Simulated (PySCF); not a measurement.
Species: Mo(CNMe)(CO)5, C7H3MoNO5 (singlet state).
Geometry (PBE0-D3(BJ)/def2-SVP, Å), atoms numbered from 1 in this order:
```
atom  x, y, z in Å
Mo1   -0.0076    0.0016   -1.1833
C2    -0.0043    0.0007    0.9244
N3    -0.0042   -0.0001    2.0953
C4     0.0101   -0.0011    3.4986
H5     0.5371    0.8887    3.8740
H6     0.5235   -0.8993    3.8729
H7    -1.0183    0.0069    3.8899
C8    -0.0085   -0.0011   -3.2141
O9    -0.0076   -0.0049   -4.3598
C10    2.0390   -0.0095   -1.1738
O11    3.1829   -0.0164   -1.1688
C12   -2.0539    0.0126   -1.1695
O13   -3.1980    0.0165   -1.1594
C14    0.0064    2.0478   -1.1747
O15    0.0132    3.1918   -1.1657
C16   -0.0181   -2.0454   -1.1675
O17   -0.0201   -3.1893   -1.1585
```

Computed, not measured: TDDFT CAM-B3LYP/def2-SVPD, vertical, gas phase, core orbitals frozen in the response, def2 core potentials past Kr (PySCF). Spin–orbit coupling is left out.

Ground-to-excited transition dipoles (e·a0, same axes as the geometry; the sign carries no meaning), for the states with f of 0.002 or more among the lowest 9:

| state | E (eV) | μx | μy | μz |
| --- | --- | --- | --- | --- |
| S3 | 3.774 | 0.141 | -0.147 | 0.001 |
| S4 | 3.775 | 0.146 | 0.141 | 0.000 |
| S7 | 4.134 | -0.001 | -0.003 | -0.563 |
| S8 | 4.330 | -0.173 | -0.351 | -0.001 |
| S9 | 4.330 | -0.352 | 0.173 | -0.002 |

**Question.** What oscillator strength does each state have?

**Answer.** f = (2/3) ΔE |μ|² with ΔE in hartree (27.2114 eV).

```tsv
state	|μ|² (au)	|μ| (D)	f
S3	0.042	0.52	0.004
S4	0.041	0.52	0.004
S7	0.317	1.43	0.032
S8	0.153	0.99	0.016
S9	0.154	1.00	0.016
```

**Question.** Which bond between heavy atoms lies closest to the direction of the S7 transition dipole?

**Answer.** C8–O9, Mo1–C8, Mo1–C2, C2–N3 and N3–C4, at 0° from it; next C14–O15, Mo1–C14, C12–O13, Mo1–C12, Mo1–C10, C10–O11, C16–O17 and Mo1–C16 at 89°.

**Question.** What angle do the transition dipoles of S7 and S8 make?

**Answer.** |cos θ| = |μa·μb| / (|μa| |μb|) = 0.01, so θ ≈ 89° (taken between 0 and 90°, since the signs are arbitrary).

**Question.** What peak molar absorption coefficient would the strongest computed level give as a lone Gaussian band 0.5 eV wide at half height?

**Answer.** ε(max) = 2.175×10⁸ f / FWHM, with the width in cm⁻¹. S7: 2.175×10⁸ × 0.0321 / 4033 ≈ 1700 L mol⁻¹ cm⁻¹.

The TDDFT CAM-B3LYP/def2-SVPD run behind this (17 atoms in its input) needed 98 s on 2 threads of Intel Xeon 6975P-C, with a peak memory of 2.7 GiB. The host was shared with other jobs.
